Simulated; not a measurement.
# An elementary step

Start structure (Si4NH14ClO, closed shell), relaxed at PBE0-D4/def2-TZVP:

Si1  (-1.064, -0.094, -0.317)
Si2  (-0.891, 1.322, 1.530)
Si3  (0.270, 0.376, -2.174)
Si4  (-1.582, -2.331, 0.083)
Cl5  (-2.897, 0.738, -1.087)
H6  (1.749, -0.195, 0.581)
N7  (1.148, -1.018, 0.599)
H8  (2.109, 2.119, -0.573)
O9  (2.353, 1.753, 0.283)
H10  (-2.180, 1.334, 2.270)
H11  (0.191, 0.955, 2.488)
H12  (-0.614, 2.711, 1.060)
H13  (-0.452, 0.035, -3.427)
H14  (0.569, 1.840, -2.205)
H15  (1.582, -0.332, -2.175)
H16  (-0.673, -3.207, -0.710)
H17  (-2.988, -2.663, -0.265)
H18  (-1.358, -2.647, 1.523)
H19  (1.101, -1.354, 1.553)
H20  (1.582, -1.738, 0.035)
H21  (2.044, 2.395, 0.928)
(Å)

The step: Si₄H₉Cl ([SiH3][Si]([SiH3])([SiH3])[Cl]) + H₂O + NH₃ → Si₃H₇Cl ([SiH3][SiH]([SiH3])[Cl]) + SiH₄O ([OH][SiH3]) + NH₃; bonds formed: Si1–H8, Si2–O9; bonds broken: Si1–Si2, H8–O9. Basis: def2-TZVPP and def2-QZVPP; cores frozen in the correlated methods. Extrapolation: Hartree–Fock as exp(−7.88 √X), correlation as X^−2.97. Energies below are by CCSD(T) at an estimated basis limit (MP2 extrapolated from triple and quadruple zeta, plus CCSD(T) − MP2 in triple zeta).

**Question.** What are the electronic barrier and the energy of the step, from the start structure to the end structure? (To be estimated.)

**Answer.** The calculation gives: Barrier 1.893 eV; step energy -0.709 eV (downhill); reverse barrier, their difference, 2.602 eV. Barrier and step energy count from the start structure, the reverse barrier from the end structure.

The saddle point: One imaginary mode of 389i cm⁻¹.
```tsv
pair	start (Å)	saddle (Å)	end (Å)
Si1–H8	3.88	2.11	1.49
Si2–O9	3.50	1.85	1.66
Si1–Si2	2.33	2.80	5.01
H8–O9	0.96	1.05	2.92
```

Zero-point energy (harmonic, PBE0-D4): ZPE is 3.796 eV at the start and 3.711 eV at the saddle, so the barrier goes from 1.893 to 1.808 eV.

T1 diagnostic: at most 0.013.

Labels in which every atom is bracketed show which atoms are joined, not bond orders.

For scale, one of the runs: CCSD(T)/def2-TZVPP, 468 basis functions, launched by `dft run in.yaml --threads 4 --pin off --events-out ev --progress --plain --max-ram 66560MiB --backend cuda --devices 0, --max-vram 37GiB`. Hardware: 4 CPU threads of an AMD EPYC 7R13 and a share of one NVIDIA H100, shared host. Wall time 48 s; peak host memory 1.3 GiB.
